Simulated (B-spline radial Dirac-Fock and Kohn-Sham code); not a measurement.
Magnetic form factor of the 3d shell of Fr⁶⁶⁺

System: Fr⁶⁶⁺, configuration [Ar] 3d3.

Model: Dirac-Fock orbitals of the configuration average with a finite nucleus. Program: a radial finite-basis atomic code. ⟨j_K⟩ is the integral of the 3d radial density with the spherical Bessel function j_K(4πsr), s = sin θ/λ.

```tsv
s (Å⁻¹)	⟨j0⟩	⟨j2⟩	⟨j4⟩
0	1.0000	0.0000	0.0000
0.05	0.9996	0.0002	0.0000
0.1	0.9984	0.0006	0.0000
0.15	0.9964	0.0014	0.0000
0.2	0.9936	0.0026	0.0000
0.25	0.9900	0.0040	0.0000
0.3	0.9857	0.0057	0.0000
0.35	0.9806	0.0077	0.0000
0.4	0.9747	0.0101	0.0000
0.45	0.9681	0.0127	0.0001
0.5	0.9607	0.0156	0.0001
0.6	0.9439	0.0221	0.0002
0.7	0.9245	0.0297	0.0004
0.8	0.9025	0.0381	0.0006
0.9	0.8783	0.0474	0.0010
1	0.8519	0.0572	0.0015
1.1	0.8237	0.0676	0.0021
1.2	0.7938	0.0784	0.0029
1.4	0.7302	0.1008	0.0051
1.6	0.6629	0.1233	0.0081
```

Radial moments of the shell: ⟨r²⟩ = 0.02174, ⟨r⁴⟩ = 0.0007883, ⟨r⁶⟩ = 4.293e-05 in powers of bohr.

Values without a named source are computed, but for edge energies of neutral atoms, which are taken from tables.
